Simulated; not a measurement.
The mendelevium ion Md5+, 96 electrons, occupied as [Rn] 5f10.

Method: Dirac Kohn-Sham, PBE, spin-unpolarised, spherical densities, point nucleus; open shells are shared between the two j in proportion to 2j + 1; computed with a radial shooting solver on a logarithmic mesh with Libxc functionals.

Energy parts (hartree):
part                       energy
total                 -35852.4417
kinetic                46882.6185
electron-nucleus      -95105.8469
Hartree                12940.9816
exchange-correlation    -570.1949

Orbitals (lengths in bohr, moments of r in powers of bohr):
| orbital | occ. | eigenvalue (hartree) | <r^2> | <r> |
|---|---|---|---|---|
| 1s1/2 | 2 | -5376.826 | 0.0001977 | 0.01177 |
| 2s1/2 | 2 | -1043.648 | 0.002867 | 0.04853 |
| 2p1/2 | 2 | -1008.593 | 0.001932 | 0.03875 |
| 2p3/2 | 4 | -781.8525 | 0.003089 | 0.05031 |
| 3s1/2 | 2 | -272.8141 | 0.01867 | 0.1271 |
| 3p1/2 | 2 | -257.0322 | 0.01662 | 0.1188 |
| 3p3/2 | 4 | -203.5086 | 0.02264 | 0.1395 |
| 3d3/2 | 4 | -179.7788 | 0.01678 | 0.1196 |
| 3d5/2 | 6 | -169.6026 | 0.01835 | 0.1255 |
| 4s1/2 | 2 | -74.93355 | 0.08500 | 0.2741 |
| 4p1/2 | 2 | -67.66277 | 0.08389 | 0.2711 |
| 4p3/2 | 4 | -53.06412 | 0.1094 | 0.3103 |
| 4d3/2 | 4 | -41.90811 | 0.1062 | 0.3037 |
| 4d5/2 | 6 | -39.33806 | 0.1139 | 0.3148 |
| 4f5/2 | 6 | -24.64045 | 0.1024 | 0.2970 |
| 4f7/2 | 8 | -23.92203 | 0.1060 | 0.3023 |
| 5s1/2 | 2 | -19.20508 | 0.3450 | 0.5553 |
| 5p1/2 | 2 | -16.19820 | 0.3671 | 0.5716 |
| 5p3/2 | 4 | -12.36977 | 0.4781 | 0.6526 |
| 5d3/2 | 4 | -8.03777 | 0.5707 | 0.7092 |
| 5d5/2 | 6 | -7.46910 | 0.6145 | 0.7360 |
| 5f5/2 | 4.28571 | -2.64304 | 1.087 | 0.9594 |
| 5f7/2 | 5.71429 | -2.55062 | 1.139 | 0.9820 |
| 6s1/2 | 2 | -4.57842 | 1.564 | 1.185 |
| 6p1/2 | 2 | -3.62600 | 1.866 | 1.292 |
| 6p3/2 | 4 | -2.92583 | 2.517 | 1.502 |

The highest occupied level is 5f7/2 at -69.406 eV. For comparison, the ionisation energy in NIST's Atomic Spectra Database is 76 eV (theoretical). In exact Kohn-Sham theory the highest level is minus the ionisation energy, but local and semilocal functionals leave it too shallow, through self-interaction and a potential that decays too fast; potentials with the right tail come closer.

Beside tabulated values, note that spin-unpolarised runs miss the spin-polarisation part of the exchange energy of open shells.

The run behind this took 0.22 s of wall time on one thread (processor not recorded).
